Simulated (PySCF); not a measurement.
# Ra⁷⁰⁺: ionisation energy

Ra⁷⁰⁺ [Ar] → Ra⁷¹⁺ [Ne] 3s2 3p5 [3p1/2^2 3p3/2^3, M_J = 3/2], as a difference of total energies. All numbers are calculated (PySCF 2.14, the two-component X2C-1e Hamiltonian, in an uncontracted even-tempered set (17 s from 25 bohr⁻², ratio 2.4; 15 p from 33 bohr⁻², ratio 2.4; 4 d from 120 bohr⁻², ratio 2.6; 4 f from 180 bohr⁻², ratio 2.6)). Correlated levels: 1s2 frozen; the 50 highest virtual spinors dropped. "Screened" scales the spin-orbit matrix elements by Boettger's factors to mimic the two-electron term; Breit and QED terms are absent.

| method | ionisation energy (eV) |
| --- | --- |
| GHF (spin-free) | 8964.5 |
| GMP2 (spin-free) | 8965.6 |
| GHF (screened spin-orbit) | 8739.0 |
| GMP2 (screened spin-orbit) | 8740.1 |

Breit and QED terms and the two-electron picture change are absent.

The spin-free rows lack the spin-orbit shift.

For comparison: 8730 ± 60 eV (theoretical estimate listed by NIST; NIST Atomic Spectra Database, ionization energies).
